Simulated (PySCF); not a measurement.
Ga(H)2(Me)(OH2) (CH7GaO), SMILES O.[GaH2][CH3] (of its parts, which are bonded in the computed structure), neutral, multiplicity 1.

Coordinates come from a ωB97X-D3(BJ)/def2-SVP optimisation.

Two levels are set side by side: PBE/def2-TZVPD (PySCF) and HF/def2-TZVPD (PySCF). Same geometry, gas phase. Differences are taken from unrounded values.

```csv
quantity,HF
orbital gap (eV),11.34
highest occupied level (eV),-10.27
lowest empty level (eV),1.07
dipole moment (D),3.61
mean polarisability (bohr³),50.6
```

Task: What does PBE give, and how far is it from HF? (Estimate from the structure and the level; the computed values follow.)

Result: 
```csv
quantity,PBE,PBE minus HF
orbital gap (eV),4.51,-6.83
highest occupied level (eV),-6.13,4.14
lowest empty level (eV),-1.62,-2.69
dipole moment (D),3.43,-0.18
mean polarisability (bohr³),58.8,8.2
```

Without exact exchange PBE keeps part of each electron's self-repulsion, which lifts occupied levels and narrows the gap. Loosely held outer electrons make PBE densities more polarisable. Differences between two approximate levels are no errors against the true value.

Rough cost on one machine, each run with all the roots and properties that it gave: HF against PBE about 1/4.
